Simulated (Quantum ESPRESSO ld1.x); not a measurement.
Values are calculated unless marked as measured or tabulated.
A nucleus of charge 90.6 with 90 electrons, 90 electrons, occupied as [Rn] 6d2 7s2. Level of theory: scalar-relativistic Kohn-Sham, LDA (Slater exchange, Perdew-Wang correlation), spin-polarised, spherical densities, point nucleus; open shells are filled with parallel spins first (ld1.x of Quantum ESPRESSO 7.5).

Normalised radial functions P(r) = r R(r), r in bohr:

r,6s down,7s down,6d down
0.0008881,0.0600,0.0219,0.0000
0.001223,0.0734,0.0268,0.0000
0.001684,0.0884,0.0323,0.0000
0.002301,0.1037,0.0379,0.0001
0.003169,0.1183,0.0432,0.0002
0.004329,0.1284,0.0469,0.0003
0.005961,0.1294,0.0473,0.0008
0.008144,0.1144,0.0418,0.0018
0.01122,0.0748,0.0273,0.0040
0.01545,0.0060,0.0022,0.0088
0.0211,-0.0831,-0.0304,0.0182
0.02906,-0.1688,-0.0617,0.0361
0.0397,-0.1938,-0.0708,0.0648
0.05467,-0.1010,-0.0368,0.1041
0.07529,0.1047,0.0384,0.1385
0.1029,0.2687,0.0982,0.1330
0.1416,0.1711,0.0619,0.0484
0.1935,-0.1860,-0.0688,-0.0985
0.2665,-0.3811,-0.1381,-0.2006
0.367,-0.0027,0.0038,-0.1092
0.5013,0.5133,0.1881,0.1428
0.6904,0.3524,0.1074,0.3163
0.9432,-0.4460,-0.1919,0.1744
1.299,-0.9860,-0.2941,-0.2242
1.775,-0.7997,0.0103,-0.5682
2.444,-0.3376,0.4413,-0.6558
3.365,-0.0743,0.6076,-0.5081
4.598,-0.0082,0.4605,-0.2880
6.332,-0.0003,0.2040,-0.1088
8.65,0.0000,0.0506,-0.0254
11.91,0.0000,0.0057,-0.0029

6s down: eigenvalue -53.481 eV, 5 radial nodes at r = 0.0158, 0.0648, 0.167, 0.368, 0.802 bohr, <r> = 1.49 bohr, 90 % of the charge inside 2.11 bohr. 7s down: eigenvalue -7.879 eV, 6 radial nodes at r = 0.0158, 0.0648, 0.166, 0.365, 0.777, 1.76 bohr, <r> = 3.76 bohr, 90 % of the charge inside 5.41 bohr. 6d down (empty): eigenvalue -7.092 eV, 3 radial nodes at r = 0.158, 0.425, 1.10 bohr, <r> = 2.84 bohr, 90 % of the charge inside 4.33 bohr.

The calculation behind this took 0.94 s of wall time on one thread (processor not recorded).
